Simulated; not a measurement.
Consider the ligand exchange at a B–C bond: `BC(C)F` + `O=[C](O)[GeH3]` → `BO[C](=O)[GeH3]` + `CCF`.

Isolated molecules relaxed with PBE0-D4/def2-TZVP; ΔE leaves out vibrations. CCSD(T)/CBS is the MP2 limit (def2-TZVPP, def2-QZVPP) plus CCSD(T) − MP2 in def2-TZVPP, frozen cores. For Ge outer-core shells are correlated without core-valence functions, which leaves a few kJ/mol of doubt a bond. Scalar relativity is left out up to krypton. Each species was taken in one conformer, which may not be the lowest.

`BC(C)F`:

Z-matrix (Å, degrees):
```
C
C 1 1.521
F 1 1.398 2 108.5
B 1 1.555 2 113.8 3 126.9
H 1 1.104 2 108.0 3 -114.8
H 2 1.092 1 110.4 3 173.7
H 2 1.091 1 109.9 3 53.7
H 2 1.092 1 111.1 3 -66.0
H 4 1.193 1 121.7 2 -122.9
H 4 1.196 1 117.8 2 57.8
```

`O=[C](O)[GeH3]`:

```xyz
8

O     1.561    0.368    1.062
C     0.440    0.380    0.638
O    -0.537    1.130    1.179
Ge   -0.213   -0.682   -0.923
H    -0.147    1.613    1.926
H    -1.327   -1.621   -0.445
H    -0.761    0.283   -1.981
H     0.984   -1.470   -1.457
```

`BO[C](=O)[GeH3]`:

Z-matrix (Å, degrees):
```
Ge
C 1 1.996
H 1 1.532 2 108.1
H 1 1.533 2 108.0 3 -119.1
H 1 1.529 2 107.4 3 120.5
O 2 1.379 1 111.5 3 60.0
O 2 1.189 1 126.0 3 -117.7
B 6 1.368 2 122.5 1 149.4
H 8 1.193 6 115.6 2 173.4
H 8 1.193 6 120.2 2 -9.0
```

`CCF`:

Z-matrix (Å, degrees):
```
C
C 1 1.504
H 1 1.092 2 110.8
H 1 1.093 2 109.9 3 119.7
H 1 1.091 2 110.8 3 -120.6
F 2 1.386 1 110.1 3 60.3
H 2 1.094 1 111.6 3 179.4
H 2 1.094 1 111.6 3 -58.8
```

| species | CCSD(T)/CBS(def2) energy (Eh) |
| --- | --- |
| `BC(C)F` | -204.26990 |
| `O=[C](O)[GeH3]` | -2266.90720 |
| `BO[C](=O)[GeH3]` | -2292.31995 |
| `CCF` | -178.90141 |

(1) Work out ΔE.

Largest T1 diagnostic among the species: 0.015.

Results:

(1) ΔE = (-2292.31995) + (-178.90141) − (-204.26990) − (-2266.90720) = -0.04426 Eh = -116.2 kJ/mol.

Leaving LDA and LC-ωPBE aside and taking each functional with its dispersion term where it has one, the values, not all of them listed here, spread over 14.4 kJ/mol, from BHLYP-D4 to revPBE-D4. In def2-TZVPP, CCSD(T) changes the Hartree–Fock value by +5.6 kJ/mol (the triples alone add −0.1 kJ/mol) and MP2 changes it by +5.2 kJ/mol. At CCSD(T), def2-SVP lies −13.1 kJ/mol from the extrapolated value and def2-TZVPP −2.2 kJ/mol.

Wall times of runs on species here (8 to 10 atoms): revPBE-D4/def2-TZVPP single point (4 runs), 1.3 to 2.2 s each; PBE0-D4/def2-TZVPP single point (4 runs), 1.6 to 3.3 s each; LC-wPBE/def2-TZVPP single point (3 runs), 2.2 to 3 s each; CCSD(T)/def2-SVP single point (4 runs), 0.85 to 10 s each; PBE0-D4/def2-TZVP relaxation (4 runs), 9.5 s to 2.2 min each; PBE0-D4/def2-TZVP vibrational analysis (4 runs), 30 s to 2.5 min each. They ran on 2 to 4 threads of Arm Neoverse V1 or Arm Neoverse V2 (where recorded). Some hosts were shared, so the times are rough. The program was a development build.
